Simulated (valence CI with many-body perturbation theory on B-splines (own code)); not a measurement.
Hyperfine factors and g values of Db⁹²⁺

Computed by configuration interaction combined with many-body perturbation theory (CI+MBPT): three valence electrons over a frozen Dirac-Fock core [Ne], radial functions for each j: 11 s, 11 p, 9 d, 7 f, 5 g, 2 h, 1 i, with the one-electron correlation potential Σ1, the two-electron term Σ2, the three-electron term Σ3, Breit, model QED; selected CI, second order for the rest (own B-spline code, finite nucleus).

The last digits are not significant, and no measured levels were compared; by estimate large intervals hold to a few tenths of a per cent, small ones and those within an open d or f shell to about a per cent.

A/g_I is the dipole constant over the nuclear g factor μ/I (μ in nuclear magnetons, uniformly magnetised nucleus), B/Q the quadrupole constant per barn. Both hold the static response of the core; the bare values leave it out. Large factors of s and p1/2 electrons are usually good to 5 to 10 %; those of open d and f shells near neutrality can be off by tens of per cent, and small factors of p3/2, d and f electrons come from cancelling terms and can be off by a factor of two or in sign, in half-filled shells by more. B is blank for J = 1/2, where it vanishes, and for nearly pure S terms. Energies count from the lowest level.

Levels are named by their leading jj configuration (3d3/2^4 stands for four electrons in 3d with j = 3/2), which in mixed levels can hold well under half, so a name can repeat and another be missing. Letters in brackets count levels of one name in rising energy.

```
                        Level  E (eV)      g  A/g_I (MHz)  A/g_I bare  B/Q (MHz/b)  B/Q bare
           (3s^2 3p1/2) J=1/2     0.0  0.621     1.69e+07    1.67e+07                       
           (3s 3p1/2^2) J=1/2   304.2  1.992     4.23e+07    4.16e+07                       
           (3s^2 3p3/2) J=3/2  2108.9  1.304       774000      767000      1710000   1700000
   (3s 3p1/2 3p3/2) J=3/2 [a]  2360.4  1.570      7480000     7360000      1410000   1400000
       (3s 3p1/2 3p3/2) J=5/2  2390.3  1.303     1.23e+07    1.21e+07      1590000   1570000
   (3s 3p1/2 3p3/2) J=3/2 [b]  2411.7  0.959      2170000     2150000       547000    545000
       (3s 3p1/2 3p3/2) J=1/2  2437.9  1.296    -1.85e+07   -1.82e+07                       
           (3s^2 3d3/2) J=3/2  2487.9  0.843       -29600       -7050       519000    520000
   (3s 3p1/2 3d3/2) J=3/2 [a]  2686.0  0.581     -2930000    -2860000       389000    393000
       (3s 3p1/2 3d3/2) J=5/2  2718.3  0.985     1.21e+07    1.19e+07       251000    258000
        (3p1/2^2 3p3/2) J=3/2  2722.4  1.164      3810000     3760000      1120000   1110000
       (3s 3p1/2 3d3/2) J=1/2  2765.2  0.413    -1.91e+07   -1.87e+07                       
   (3s 3p1/2 3d3/2) J=3/2 [b]  2789.3  1.248      8290000     8170000       607000    604000
           (3s^2 3d5/2) J=5/2  2870.4  1.173       204000      212000       325000    327000
        (3p1/2^2 3d3/2) J=3/2  3051.0  0.767       423000      429000       313000    320000
   (3s 3p1/2 3d5/2) J=5/2 [a]  3127.7  1.336      3670000     3620000       304000    306000
       (3s 3p1/2 3d5/2) J=7/2  3153.0  1.209      8580000     8450000       206000    209000
   (3s 3p1/2 3d5/2) J=5/2 [b]  3169.5  1.018        14800       34000       281000    282000
       (3s 3p1/2 3d5/2) J=3/2  3173.5  1.113    -1.15e+07   -1.13e+07       172000    174000
        (3p1/2^2 3d5/2) J=5/2  3487.7  1.174       134000      154000       275000    278000
           (3s 3p3/2^2) J=5/2  4486.6  1.429      9100000     8950000       133000    132000
           (3s 3p3/2^2) J=1/2  4546.5  1.941     4.24e+07    4.17e+07                       
           (3s 3p3/2^2) J=3/2  4557.7  1.174     -7570000    -7420000      -110000   -109000
   (3s 3p3/2 3d3/2) J=5/2 [a]  4796.9  1.191      6810000     6710000       120000    118000
        (3p1/2 3p3/2^2) J=3/2  4814.9  1.400      3290000     3240000      -133000   -134000
   (3s 3p3/2 3d3/2) J=1/2 [a]  4829.7  2.127     2.62e+07    2.58e+07                       
   (3s 3p3/2 3d3/2) J=3/2 [a]  4833.8  1.227     -1460000    -1420000       113000    109000
       (3s 3p3/2 3d3/2) J=7/2  4840.5  1.180      6540000     6440000      2000000   1990000
        (3p1/2 3p3/2^2) J=1/2  4844.8  0.608      6790000     6690000                       
   (3s 3p3/2 3d3/2) J=5/2 [b]  4849.9  1.103       753000      757000      1040000   1030000
   (3s 3p3/2 3d3/2) J=3/2 [b]  4891.8  1.013      2350000     2330000      -813000   -804000
   (3s 3p3/2 3d3/2) J=5/2 [c]  4908.5  1.002       -92000      -74600       646000    647000
   (3s 3p3/2 3d3/2) J=1/2 [b]  4923.3  0.613     1.28e+07    1.26e+07                       
(3p1/2 3p3/2 3d3/2) J=5/2 [a]  5111.0  0.942      4330000     4270000      -114000   -111000
(3p1/2 3p3/2 3d3/2) J=3/2 [a]  5126.6  0.854      2380000     2360000      -938000   -928000
(3p1/2 3p3/2 3d3/2) J=1/2 [a]  5132.3  0.163      8570000     8440000                       
    (3p1/2 3p3/2 3d3/2) J=7/2  5140.0  0.984      2890000     2860000      1970000   1960000
           (3s 3d3/2^2) J=3/2  5166.9  0.799     -5190000    -5090000        84000     82000
(3p1/2 3p3/2 3d3/2) J=5/2 [b]  5173.2  1.073      1220000     1210000      1180000   1180000
(3p1/2 3p3/2 3d3/2) J=1/2 [b]  5179.9  1.718     1.42e+07    1.40e+07
```

Timing: the calculation behind this needed 76 s of wall time on one thread of Arm Neoverse V2. The host was shared with other jobs.
